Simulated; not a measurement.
Og3+, 115 electrons, occupied as [Rn] 5f14 6d10 7s1 7p(1/2: 2, 3/2: 2) (not the ground configuration). Method: Dirac Kohn-Sham, PBE, spin-unpolarised, spherical densities, finite nucleus; Fermi nuclear charge, rms radius 6.14 fm (estimated from 0.836 A^(1/3) + 0.57 fm); computed with a radial shooting solver on a logarithmic mesh with Libxc functionals.

Normalised radial functions P(r) = r R(r) (large component), r in bohr:

r	6p3/2
0.0004251	0.0010
0.0004949	0.0013
0.0005807	0.0017
0.0006761	0.0022
0.0007934	0.0029
0.0009236	0.0038
0.001084	0.0050
0.001262	0.0065
0.001481	0.0085
0.001724	0.0110
0.002023	0.0144
0.002355	0.0186
0.002764	0.0242
0.003217	0.0310
0.003776	0.0399
0.004395	0.0505
0.005158	0.0643
0.006005	0.0801
0.007047	0.1000
0.008203	0.1220
0.009627	0.1482
0.01121	0.1754
0.01305	0.2033
0.01531	0.2313
0.01782	0.2530
0.02092	0.2660
0.02435	0.2633
0.02858	0.2382
0.03327	0.1879
0.03904	0.1045
0.04545	-0.0012
0.05333	-0.1290
0.06209	-0.2461
0.07286	-0.3344
0.08482	-0.3535
0.09954	-0.2792
0.1159	-0.1158
0.136	0.1213
0.1583	0.3422
0.1858	0.4766
0.2163	0.4367
0.2538	0.1970
0.2955	-0.1559
0.344	-0.4982
0.4037	-0.6800
0.4699	-0.5772
0.5514	-0.1872
0.642	0.3284
0.7534	0.8342
0.877	1.1316
1.029	1.1875
1.198	1.0332
1.406	0.7552
1.637	0.4825
1.921	0.2566
2.236	0.1199
2.624	0.0446
3.055	0.0143
3.585	0.0034
4.174	0.0007
4.898	0.0001
5.702	0.0000
6.691	0.0000
7.79	0.0000

6p3/2: eigenvalue -126.63 eV, 4 radial nodes at r = 0.0454, 0.126, 0.277, 0.584 bohr, <r> = 1.05 bohr, 90 % of the charge inside 1.49 bohr.

Timing: the run behind this needed 0.26 s (wall time) on one thread (processor not recorded).
